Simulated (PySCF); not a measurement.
Intended: Br₂In (SMILES [Br][In+][Br]), charge +1, singlet, at a GFN2-xTB geometry (such geometries of metal compounds can be far from the true shape) (all electrons, no relativity), CASSCF(6,4)/STO-3G in PySCF.

Here is a job for PySCF.
```python
from pyscf import gto, scf, mcscf
import numpy

mol = gto.M(
    atom='''
In    0.00000000    0.00000000    0.00000000
Br   -0.00000000   -0.00000000   -2.51170250
Br    0.00000000    0.00000000    2.51170250
''',
    basis='sto-3g',
    charge=1,
    verbose=3,
)

mf = scf.RHF(mol)
mf.kernel()
mc = mcscf.CASSCF(mf, 6, 4)
mc.fix_spin_(ss=0.0)
mc.kernel()
occ = numpy.linalg.eigvalsh(mc.fcisolver.make_rdm1(mc.ci, mc.ncas, mc.nelecas))[::-1]
ss = mc.fcisolver.spin_square(mc.ci, mc.ncas, mc.nelecas)[0]
print('natural occupations', occ.round(4), ' <S^2>', round(ss, 4))
```

What the program printed (banner, timings and long lists left out):

```
converged SCF energy = -10772.1703201849
CASSCF energy = -10772.1720054460
CASCI E = -10772.1720054460  E(CI) = -3.74333510930774  S^2 = 0.0000000
natural occupations [1.9978e+00 1.9978e+00 1.8000e-03 1.8000e-03 8.0000e-04 1.0000e-04]  <S^2> 0.0
```

### Question
Find the mistake and give the fix.

### Answer
The numbers of orbitals and electrons are swapped; PySCF takes orbitals first. The run ends without an error, but with the wrong result: -10772.17201 Eh against -10772.17070 Eh for the correct input (-0.82 kcal/mol). Mend: CASSCF(mf, 4, 6).
```diff
 mf.kernel()
-mc = mcscf.CASSCF(mf, 6, 4)
+mc = mcscf.CASSCF(mf, 4, 6)
 mc.fix_spin_(ss=0.0)
```
